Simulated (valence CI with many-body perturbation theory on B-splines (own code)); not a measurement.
E1 transitions of Pa LXXIX

Level of theory: relativistic CI+MBPT: three valence electrons over a frozen Dirac-Fock core [Ne], radial functions for each j: 11 s, 11 p, 9 d, 7 f, 5 g, 2 h, 1 i, with the one-electron correlation potential Σ1, the two-electron term Σ2, the three-electron term Σ3, Breit, model QED; selected CI, second order for the rest (own B-spline code, finite nucleus).

No measured spectrum was set against this ion. As an estimate, large intervals hold to a few tenths of a per cent, small ones and those within an open d or f shell to about a per cent.

Lines 51 to 100 of 262 in falling wavelength, among levels below 25160 × 10³ cm⁻¹, chosen from the strongest by gf and those to the six lowest levels. Wavelengths and rates use the calculated energies. Electric multipoles are in the length gauge, E1 and E2 with the static RPA response of the core. Weak lines are less certain than strong ones. Lines between different terms over intervals too small for the method are left out, as are lines whose strength nearly cancels. The highest levels of a list are the least certain.

Levels are named by their leading jj configuration (3d3/2^4 stands for four electrons in 3d with j = 3/2), which in mixed levels can hold well under half, so a name can repeat and another be missing. Letters in brackets count levels of one name in rising energy.

```csv
λ vac (Å),Upper,Lower,A (s⁻¹),S (a.u.)
26.02,(3s 3d3/2 3d5/2) J=3/2 [b],(3s 3p3/2 3d3/2) J=1/2 [c],2.52e+11,8.76e-03
26.00,(3s 3d3/2 3d5/2) J=7/2 [b],(3s 3p3/2 3d3/2) J=5/2 [b],6.24e+11,4.33e-02
25.98,(3s 3d3/2 3d5/2) J=5/2 [b],(3s 3p3/2 3d3/2) J=5/2 [b],2.17e+11,1.13e-02
25.59,(3s 3p1/2 3d5/2) J=3/2,(3s 3p1/2 3p3/2) J=1/2,5.80e+11,1.92e-02
25.55,(3p1/2 3p3/2 3d5/2) J=3/2 [a],(3p1/2 3p3/2^2) J=3/2,3.63e+11,1.20e-02
25.49,(3s 3p1/2 3d5/2) J=5/2 [a],(3s 3p1/2 3p3/2) J=5/2,2.35e+10,1.15e-03
25.41,(3s 3d3/2 3d5/2) J=1/2,(3s 3p3/2 3d3/2) J=1/2 [c],6.65e+11,1.08e-02
25.24,(3s 3d3/2 3d5/2) J=5/2 [b],(3s 3p3/2 3d3/2) J=3/2 [b],4.12e+11,1.96e-02
25.14,(3p1/2 3p3/2 3d5/2) J=1/2,(3s 3p3/2 3d3/2) J=1/2 [b],3.75e+11,5.89e-03
25.02,(3s 3p3/2 3d5/2) J=1/2,(3s 3p3/2^2) J=1/2,9.02e+11,1.39e-02
24.94,(3s 3p1/2 3d5/2) J=5/2 [b],(3s 3p1/2 3p3/2) J=3/2 [b],4.60e+11,2.11e-02
24.86,(3s 3p3/2 3d5/2) J=5/2 [a],(3s 3p3/2^2) J=5/2,6.03e+11,2.74e-02
24.82,(3p1/2 3p3/2 3d5/2) J=3/2 [b],(3s 3p3/2 3d3/2) J=1/2 [b],2.70e+11,8.16e-03
24.77,(3s 3d3/2 3d5/2) J=3/2 [b],(3s 3p3/2 3d3/2) J=3/2 [b],3.98e+11,1.19e-02
24.77,(3p1/2 3p3/2 3d5/2) J=5/2 [a],(3p1/2 3p3/2^2) J=5/2,3.88e+11,1.75e-02
24.77,(3p1/2 3p3/2 3d5/2) J=1/2,(3s 3p3/2 3d3/2) J=1/2 [a],4.23e+11,6.35e-03
24.75,(3s 3d3/2 3d5/2) J=7/2 [a],(3s 3p3/2 3d3/2) J=5/2 [a],8.00e+11,4.79e-02
24.72,(3s 3p1/2 3d5/2) J=3/2,(3s 3p1/2 3p3/2) J=3/2 [b],1.58e+11,4.70e-03
24.65,(3p1/2^2 3d5/2) J=5/2,(3p1/2^2 3p3/2) J=3/2,4.01e+11,1.78e-02
24.60,(3s 3p3/2 3d5/2) J=5/2 [b],(3s 3p3/2^2) J=3/2,1.34e+12,5.90e-02
24.50,(3s^2 3d5/2) J=5/2,(3s^2 3p3/2) J=3/2,8.31e+11,3.62e-02
24.47,(3s 3d3/2 3d5/2) J=5/2 [a],(3s 3p3/2 3d3/2) J=3/2 [a],6.53e+11,2.84e-02
24.47,(3s 3p1/2 3d5/2) J=7/2,(3s 3p1/2 3p3/2) J=5/2,6.28e+11,3.63e-02
24.45,(3p1/2 3p3/2 3d5/2) J=3/2 [b],(3s 3p3/2 3d3/2) J=1/2 [a],2.97e+11,8.57e-03
24.44,(3p1/2 3p3/2 3d5/2) J=5/2 [b],(3p1/2 3p3/2^2) J=3/2,1.14e+12,4.94e-02
24.38,(3s 3p3/2 3d5/2) J=7/2 [a],(3s 3p3/2^2) J=5/2,9.09e+11,5.20e-02
24.27,(3s 3d3/2 3d5/2) J=3/2 [a],(3s 3p3/2 3d3/2) J=1/2 [b],3.49e+11,9.85e-03
24.27,(3s 3p1/2 3d5/2) J=5/2 [a],(3s 3p1/2 3p3/2) J=3/2 [a],7.61e+11,3.22e-02
24.26,(3s 3p3/2 3d5/2) J=3/2 [b],(3s 3p3/2^2) J=1/2,6.61e+11,1.86e-02
24.17,(3p1/2 3p3/2 3d5/2) J=7/2 [b],(3p1/2 3p3/2^2) J=5/2,9.25e+11,5.16e-02
24.09,(3s 3p3/2 3d5/2) J=3/2 [a],(3s 3p3/2^2) J=5/2,1.62e+11,4.46e-03
24.04,(3s 3d3/2 3d5/2) J=3/2 [a],(3s 3p3/2 3d3/2) J=3/2 [a],1.85e+11,5.07e-03
23.92,(3s 3d3/2 3d5/2) J=3/2 [a],(3s 3p3/2 3d3/2) J=1/2 [a],2.86e+11,7.74e-03
23.85,(3s 3p1/2 3d5/2) J=5/2 [b],(3s 3p1/2 3p3/2) J=5/2,1.66e+11,6.66e-03
23.74,(3s 3d3/2 3d5/2) J=9/2,(3s 3p3/2 3d3/2) J=7/2,8.20e+11,5.41e-02
23.66,(3s 3p1/2 3d5/2) J=3/2,(3s 3p1/2 3p3/2) J=5/2,2.73e+10,7.14e-04
23.64,(3p1/2^2 3d5/2) J=5/2,(3s 3p1/2 3d3/2) J=3/2 [a],1.36e+11,5.32e-03
23.45,(3s 3d3/2 3d5/2) J=5/2 [b],(3s 3p3/2 3d3/2) J=5/2 [a],1.47e+11,5.61e-03
23.35,(3s 3d3/2 3d5/2) J=7/2 [b],(3s 3p3/2 3d3/2) J=7/2,1.48e+11,7.43e-03
23.15,(3s 3p3/2 3d5/2) J=7/2 [b],(3s 3p3/2^2) J=5/2,4.71e+11,2.31e-02
22.78,(3s 3p1/2 3d5/2) J=5/2 [b],(3s 3p1/2 3p3/2) J=3/2 [a],6.21e+09,2.17e-04
22.60,(3s 3p1/2 3d5/2) J=3/2,(3s 3p1/2 3p3/2) J=3/2 [a],8.56e+10,1.95e-03
16.39,(3p1/2^2 3d3/2) J=3/2,(3s^2 3p3/2) J=3/2,3.46e+08,3.01e-06
16.31,(3s^2 3p3/2) J=3/2,(3s 3p1/2^2) J=1/2,5.35e+09,4.58e-05
10.38,(3s 3p1/2 3p3/2) J=3/2 [a],(3s^2 3p1/2) J=1/2,1.04e+11,2.29e-04
10.37,(3s 3p3/2 3d3/2) J=5/2 [a],(3s^2 3d3/2) J=3/2,6.07e+11,2.00e-03
10.32,(3s 3p3/2 3d5/2) J=5/2 [a],(3s^2 3d5/2) J=5/2,2.39e+12,7.76e-03
10.31,(3p1/2 3p3/2 3d5/2) J=7/2 [a],(3s 3p1/2 3d5/2) J=5/2 [b],7.69e+11,3.33e-03
10.25,(3s 3p3/2^2) J=5/2,(3s^2 3p3/2) J=3/2,4.55e+12,1.45e-02
10.23,(3s 3p3/2 3d5/2) J=7/2 [a],(3s^2 3d5/2) J=5/2,4.94e+11,2.09e-03
```

Cost: the run behind this took 2.7 min (wall time) on one thread of AMD EPYC 7R43 (Zen 3). The host was shared, so the time is rough.
